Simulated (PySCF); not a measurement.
# Finite-field polarisability of Ag⁺ (silver, charge +1)

[Kr] 4d10, closed-shell 1S. All numbers are calculated (PySCF 2.14, scalar relativity through the core potential, in aug-cc-pwCVDZ-PP with ECP28MDF (6s6p5d3f, 70 functions)). Frozen: 4s2 4p6. Energy changes in a uniform field (μhartree):

| axis | F (au) | HF | MP2 | CCSD | CCSD(T) |
| --- | --- | --- | --- | --- | --- |
| x | 0.0051 | -101.498 | -109.249 | -106.574 | -108.648 |
| x | 0.0102 | -406.137 | -437.201 | -426.480 | -434.800 |

Question: Derive α along x at CCSD(T) from the two fields.

Answer: With ΔE = −αF²/2 − γF⁴/24, α = −(16 ΔE(F) − ΔE(2F))/(6F²) = 8.353 bohr³.

Question: And the mean polarisability at each level?

Answer: HF 7.804, MP2 8.399, CCSD 8.194, CCSD(T) 8.353 bohr³.

A double-zeta set is small for polarisabilities.
